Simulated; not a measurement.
Species: the bohrium ion Bh2+. Configuration: [Rn] 5f14 6d3.75 7s1 7p0.25 (fractional occupations, a model configuration).

Method: scalar-relativistic Kohn-Sham, PBE, spin-polarised, spherical densities, point nucleus; open shells are filled with parallel spins first (spin-orbit coupling, left out, can overturn this in heavy ions); computed with a radial shooting solver on a logarithmic mesh with Libxc functionals.

Energy parts (eV):
total: -1131128.69
kinetic: 1460025.30
electron-nucleus: -2980453.39
Hartree: 406332.14
exchange-correlation: -17032.75

Orbitals (lengths in bohr, moments of r in powers of bohr; <r^-3> diverges for s and p1/2; r(max) is where P^2 peaks):
orbital  occ.  eigenvalue (eV)      <r>       <r^4>  <r^-3>    r(max)
1s up       1        -170814.7  0.01062   8.163e-08       -  0.005884
1s down     1        -170814.6  0.01062   8.163e-08       -  0.005884
2s up       1        -34025.19  0.04463  0.00001027       -   0.03729
2s down     1        -34025.08  0.04463  0.00001027       -   0.03729
2p up       3        -26225.41  0.04412  0.00001161   93470   0.03390
2p down     3        -26225.31  0.04412  0.00001161   93470   0.03390
3s up       1        -9005.562   0.1161   0.0003642       -    0.1073
3s down     1        -9005.523   0.1161   0.0003642       -    0.1073
3p up       3        -6913.202   0.1247   0.0005121   24120    0.1147
3p down     3        -6913.163   0.1247   0.0005121   24120    0.1147
3d up       5        -5546.658   0.1146   0.0004077    2256   0.09468
3d down     5        -5546.585   0.1146   0.0004077    2256   0.09468
4s up       1        -2513.199   0.2482    0.006890       -    0.2379
4s down     1        -2513.108   0.2482    0.006890       -    0.2379
4p up       3        -1836.348   0.2758     0.01077    6853    0.2632
4p down     3        -1836.264   0.2758     0.01077    6852    0.2632
4d up       5        -1315.646   0.2847     0.01312   600.3    0.2657
4d down     5        -1315.546   0.2847     0.01312   600.3    0.2657
4f up       7        -813.7017   0.2720     0.01240   140.3    0.2251
4f down     7        -813.6077   0.2720     0.01240   140.3    0.2251
5s up       1        -631.2868   0.4952      0.1044       -    0.4777
5s down     1        -631.0734   0.4952      0.1044       -    0.4777
5p up       3        -410.0099   0.5697      0.1873    1877    0.5431
5p down     3        -409.8254   0.5697      0.1872    1877    0.5431
5d up       5        -225.1609   0.6492      0.3383   142.0    0.6002
5d down     5        -224.9711   0.6489      0.3369   142.0    0.6003
6s up       1        -118.3093    1.050       2.150       -    0.9728
6s down     1        -117.2949    1.044       2.088       -    0.9704
6p up       3         -63.9185    1.329       5.758   321.6     1.191
6p down     3         -61.8617    1.313       5.490   333.5     1.182
5f up       7         -55.9286   0.8321       1.213   21.44    0.6862
5f down     7         -55.4152   0.8254       1.148   21.68    0.6856
7s up       1         -24.5256    2.520       72.00       -     2.274
6d up    3.75         -23.4469    1.949       30.64   12.83     1.621
7s down     0         -21.2989    2.544       75.48       -     2.287
6d down     0         -20.2903    1.938       30.77   13.41     1.593
7p up    0.25         -14.6072    3.394       241.1   43.65     3.028
7d up       0          -7.2170    5.297        1420   1.791     4.863

The highest occupied level is 7p up at -14.607 eV. The configuration is held as typed, so some empty levels lie below it. The density falls to 0.001 e/bohr^3 at r = 4.11 bohr. Spin moment in Bohr magnetons: 5.

The run behind this took 0.46 s (wall time) on one thread (processor not recorded).
